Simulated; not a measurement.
The oxygen ion O+, 7 electrons, occupied as [He] 2s2 2p3. Calculated with a radial shooting solver on a logarithmic mesh with Libxc functionals: scalar-relativistic Kohn-Sham, AM05, spin-polarised, spherical densities, point nucleus; open shells are filled with parallel spins first.

Normalised radial functions P(r) = r R(r), r in bohr:

```
   r/bohr * 2s down, o 2p up, + 2p down (the largest magnitude, 0.951, reaches the edge; | marks zero, & curves that meet)
  0.01775                             &   *
  0.02445                             &     *
   0.0334                             &      *
  0.04563                             |&       *
  0.06234                             |&         *
  0.08517                             | +o        *
   0.1164                             |   &       *
    0.159                             |     +o  *
   0.2189                             |    *    &
   0.2991                           * |             +o
   0.4086                 *           |                 + o
   0.5582        *                    |                      +o
   0.7625  *                          |                        +o
    1.042  *                          |                       &
    1.423         *                   |                  &
     1.96                  *          |           o+
    2.677                        *    |    o +
    3.658                            *| o+
```

2s down: eigenvalue -35.416 eV, 1 radial node at r = 0.276 bohr, <r> = 1.12 bohr, 90 % of the charge inside 1.79 bohr. 2p up: eigenvalue -26.279 eV, 0 radial nodes, <r> = 1.08 bohr, 90 % of the charge inside 1.83 bohr. 2p down (empty): eigenvalue -20.328 eV, 0 radial nodes, <r> = 1.18 bohr, 90 % of the charge inside 2.04 bohr.

Cost: the run behind this needed 0.12 s on one thread (processor not recorded).
